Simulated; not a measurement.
Fractional charge and spin in the 7s shell of nobelium: the spin-up occupation runs from 0 to 1 and the spin-down occupation from 0 to 1; the fullest corner is No, [Rn] 5f14 7s(up 1, down 1). Method: scalar-relativistic Kohn-Sham, PBE, spin-polarised, spherical densities, point nucleus; computed with a radial shooting solver on a logarithmic mesh with Libxc functionals. Energy (eV) above the fullest corner. The planes named below are the two flat planes that join the four corners, with an edge along up + down = one added electron.

down \ up       0    0.25     0.5   0.75      1
0          19.825  15.967  12.499  9.413  6.699
0.25       15.967  12.552   9.511  6.840  4.528
0.5        12.499   9.511   6.885  4.615  2.692
0.75        9.413   6.840   4.615  2.734  1.186
1           6.699   4.528   2.692  1.186  0.000

Corners above the fullest one (they belong to No+ and the next ion): (up 1, down 0) 6.699 eV, (up 0, down 1) 6.699 eV, (up 0, down 0) 19.825 eV. With half an added electron in each spin the energy lies 0.185 eV from the planes (fractional-spin error, the static-correlation error of a stretched bond), and with half an added electron in spin up alone -0.763 eV (fractional-charge error). For a frontier s shell over closed shells the exact functional lies on the planes.

Timing: 15 timed runs behind this took 0.49 to 0.56 s of wall time each (median 0.54 s), on one thread of Arm Neoverse N1. The hosts were shared with other jobs, which can slow a run.
